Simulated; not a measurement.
Level of theory: frozen-core CCSD(T)/cc-pVTZ // PBE0-D3(BJ)/def2-TZVP run with an electronic-structure code. The geometry is that of the parent before the electron was removed.

Input:
```yaml
crystal:
  periodic: [false, false, false]
  atoms:
    - { symbol: Si, position_ang: [1.713281, 0.107185, -0.147919] }
    - { symbol: Si, position_ang: [0.413955, -1.75864, 0.163652] }
    - { symbol: C, position_ang: [-1.143934, -0.876806, -0.462984] }
    - { symbol: Si, position_ang: [-0.540853, 0.556799, 0.643371] }
    - { symbol: H, position_ang: [2.91074, 0.262834, 0.716378] }
    - { symbol: H, position_ang: [1.756356, 1.099948, -1.263314] }
    - { symbol: H, position_ang: [-2.066732, -1.392578, -0.203531] }
    - { symbol: H, position_ang: [-1.205839, -0.449789, -1.466517] }
    - { symbol: H, position_ang: [-1.00456, 0.603419, 2.049875] }
    - { symbol: H, position_ang: [-0.832416, 1.847629, -0.02901] }
basis:
  gaussian: { orbitals: cc-pVTZ }
correlation:
  method: ccsd_t
total_charge: 1
magnetization:
  spin_polarized: true
  initial_magnetization: 1
```

Output:

```
WARN dft: RAYON_NUM_THREADS=2 ignored (pool sized by the plan → 2); use --threads N
Functional definition: HF
1234 factors; integrals over basis functions are off by at most 1.0e-3 eV
mean field evaluation 1: about -24699.0388 eV, gradient 2.9e1 eV
mean field evaluation 2: about -24699.0519 eV, gradient 2.9e1 eV
mean field evaluation 4: about -24704.3292 eV, gradient 3.1e0 eV
mean field evaluation 8: about -24704.4976 eV, gradient 2.3e-1 eV
mean field evaluation 16: about -24702.5739 eV, gradient 1.7e1 eV
mean field evaluation 32: about -24702.7008 eV, gradient 1.4e0 eV
mean field evaluation 64: about -24701.3412 eV, gradient 2.9e0 eV
mean field evaluation 96: about -24701.3517 eV, gradient 2.7e0 eV
mean field evaluation 128: about -24702.9619 eV, gradient 1.7e-4 eV
mean field -24704.50083237 eV, -907.8736602775 hartree, gradient 2.7e-6 eV, S^2 0.803878; 4 other end points of the search recorded, 0 dependent functions left out
determinant -24704.50083237 eV, -907.8736602775 hartree, with singles and doubles -24719.71347070 eV, -908.4327144247 hartree
determinant -24702.96193559 eV, -907.8171068638 hartree, with singles and doubles -24718.08142674 eV, -908.3727379154 hartree
determinant -24702.03585065 eV, -907.7830738700 hartree, with singles and doubles -24717.03969714 eV, -908.3344550588 hartree
16 core orbitals not correlated
reference -24704.50083237 eV, -907.8736602775 hartree; 11, 10 occupied and 189, 190 virtual orbitals, 1234 factors
second order -13.37771301 eV of doubles, -0.00000000 eV of singles
cycle   1  -14.90784871 eV  change    -1.0e0 eV  update   2.9e-2
cycle   2  -14.93754006 eV  change   -3.0e-2 eV  update   6.6e-3
cycle   3  -14.93718025 eV  change    3.6e-4 eV  update   3.0e-3
cycle   4  -14.93933040 eV  change   -2.2e-3 eV  update   1.6e-3
cycle   5  -14.94025454 eV  change   -9.2e-4 eV  update   9.5e-4
cycle   6  -14.94067268 eV  change   -4.2e-4 eV  update   4.3e-4
cycle   7  -14.94088254 eV  change   -2.1e-4 eV  update   2.0e-4
cycle   8  -14.94082916 eV  change    5.3e-5 eV  update   9.1e-5
cycle   9  -14.94076059 eV  change    6.9e-5 eV  update   4.6e-5
cycle  10  -14.94074569 eV  change    1.5e-5 eV  update   2.6e-5
perturbative correction -0.73664097 eV, -0.0270710563 hartree
Total energy: -24720.17821903 eV, -908.4497936106 hartree
```

Cost: around 24 core-minutes (rough).
